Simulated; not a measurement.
Kr3+, configuration [Ar] 3d10 4s2 4p2.75 4f0.25 (fractional occupations, a model configuration). Method: Dirac Kohn-Sham, exchange-only PBE, spin-unpolarised, spherical densities, finite nucleus; open shells are shared between the two j in proportion to 2j + 1; Fermi nuclear charge, rms radius 4.1884 fm; computed with a radial shooting solver on a logarithmic mesh with Libxc functionals.

Normalised radial functions P(r) = r R(r) (large component), r in bohr:

```
   r/bohr * 4s1/2, o 4p1/2 (the largest magnitude, 0.94, reaches the edge; | marks zero, & curves that meet)
 0.001881                             o*
 0.002172                             o*
 0.002508                             o*
  0.00292                             o *
 0.003372                             o *
 0.003926                             o *
 0.004534                             o *
 0.005236                             o  *
 0.006096                             o  *
  0.00704                             o  *
  0.00813                             o   *
 0.009465                             o   *
  0.01093                             |o  *
  0.01262                             |o   *
   0.0147                             |o   *
  0.01697                             |o   *
  0.01976                             | o  *
  0.02282                             | o  *
  0.02635                             | o  *
  0.03068                             |  o*
  0.03543                             |   &
  0.04092                             |  *o
  0.04764                             |*   o
  0.05502                             *     o
  0.06354                           * |      o
  0.07397                         *   |      o
  0.08542                       *     |       o
  0.09945                     *       |       o
   0.1148                    *        |      o
   0.1326                    *        |     o
   0.1544                      *      |   o
   0.1783                        *    |o
   0.2059                           o*|
   0.2398                        o    |  *
   0.2769                    o        |       *
   0.3223                  o          |           *
   0.3723                 o           |             *
   0.4299                 o           |             *
   0.5005                    o        |          *
    0.578                        o    |    *
   0.6675                           * |o
   0.7771                  *          |       o
   0.8975           *                 |             o
    1.036     *                       |                   o
    1.207  *                          |                       o
    1.394  *                          |                        o
    1.622     *                       |                       o
    1.874          *                  |                    o
    2.164               *             |                o
    2.519                    *        |           o
    2.909                        *    |       o
     3.36                          *  |    o
    3.911                            *| o
    4.517                             *o
    5.217                             &
    6.073                             &
    7.014                             &
    8.165                             &
     9.43                             &
    10.89                             &
    12.68                             &
    14.64                             &
```

4s1/2: eigenvalue -59.573 eV, 3 radial nodes at r = 0.0531, 0.216, 0.641 bohr, <r> = 1.46 bohr, 90 % of the charge inside 2.13 bohr. 4p1/2: eigenvalue -44.320 eV, 2 radial nodes at r = 0.191, 0.658 bohr, <r> = 1.64 bohr, 90 % of the charge inside 2.43 bohr.

Timing: the run behind this took 0.13 s (wall time) on one thread (processor not recorded).
